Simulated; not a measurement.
Reaction (redistribution): `[CH3][AlH][SH]` + `F[SiH2]NC[SiH3]` → `[SiH3]C[NH][AlH][SH]` + `C[SiH2]F`

Calculated with an electronic-structure code (gas phase, PBE0-D4/def2-TZVP geometries, no zero-point term in ΔE). CCSD(T)/CBS adds triple-zeta CCSD(T) − MP2 to the extrapolated MP2 energy (def2 sets, frozen cores). This one scheme is used for every species. One conformer a species, not always the lowest.

`[CH3][AlH][SH]`:

Z-matrix (Å, degrees):
```
C
Al 1 1.943
H 1 1.092 2 112.5
H 1 1.095 2 110.7 3 120.9
H 1 1.095 2 110.8 3 -121.0
S 2 2.188 1 118.2 3 -0.6
H 2 1.585 1 124.4 3 179.4
H 6 1.344 2 93.8 1 -180.0
```

`F[SiH2]NC[SiH3]`:

Z-matrix (Å, degrees):
```
Si
N 1 1.696
F 1 1.605 2 114.7
H 1 1.480 2 107.2 3 118.0
H 1 1.480 2 109.2 3 -117.8
C 2 1.453 1 128.2 3 72.8
H 2 1.009 1 116.6 3 -88.2
Si 6 1.891 2 116.9 1 27.4
H 6 1.098 2 109.8 1 146.9
H 6 1.100 2 112.0 1 -95.7
H 8 1.486 6 111.7 2 -63.2
H 8 1.485 6 111.6 2 59.4
H 8 1.487 6 105.9 2 178.3
```

`[SiH3]C[NH][AlH][SH]`:

Z-matrix (Å, degrees):
```
Si
C 1 1.889
H 1 1.489 2 108.8
H 1 1.490 2 112.0 3 120.3
H 1 1.487 2 109.3 3 -118.4
N 2 1.454 1 111.1 3 55.8
H 2 1.095 1 108.4 3 176.4
H 2 1.098 1 110.5 3 -68.8
Al 6 1.769 2 131.1 1 110.8
H 6 1.011 2 111.6 1 -65.3
S 9 2.187 6 120.7 2 1.6
H 9 1.575 6 119.3 2 -178.5
H 11 1.344 9 94.3 6 -1.8
```

`C[SiH2]F`:

Z-matrix (Å, degrees):
```
C
Si 1 1.853
H 1 1.094 2 110.1
H 1 1.092 2 111.0 3 -119.6
H 1 1.092 2 111.1 3 119.7
F 2 1.604 1 109.4 3 179.8
H 2 1.485 1 111.5 3 61.3
H 2 1.485 1 111.5 3 -61.7
```

```
             level  ΔE (kJ/mol)
SCS-MP2/def2-TZVPP        -30.2
     MP2/CBS(def2)        -28.1
```

Q: What does CCSD(T)/CBS give? (Estimate.)

A: the program gave: -27.3 kJ/mol. The listed levels differ from it by -2.9, -0.8 kJ/mol.

Largest T1 diagnostic among the species: 0.012.

CCSD(T)/CBS has its own doubt, a few kJ/mol and more with outer-core shells, so smaller differences from it don't rank the levels.

Wall times of runs on species here (8 to 13 atoms): PBE0-D4/def2-TZVPP single point (4 runs), 2.1 to 4.8 s each on 2 to 4 threads; PBE0-D4/def2-TZVP relaxation (4 runs), 10 to 80 s each on 2 to 4 threads; CCSD(T)/def2-TZVPP single point (4 runs), 1.9 s to 4.8 min each on 2 to 4 threads, plus one NVIDIA H100 GPU for one of the runs; PBE0-D4/def2-TZVP vibrational analysis (2 runs), 59 s to 2.4 min each on 2 threads. They ran on various AMD EPYC, Arm Neoverse and Intel Xeon processors (where recorded). Some hosts and some GPUs were shared, and the program was a development build.
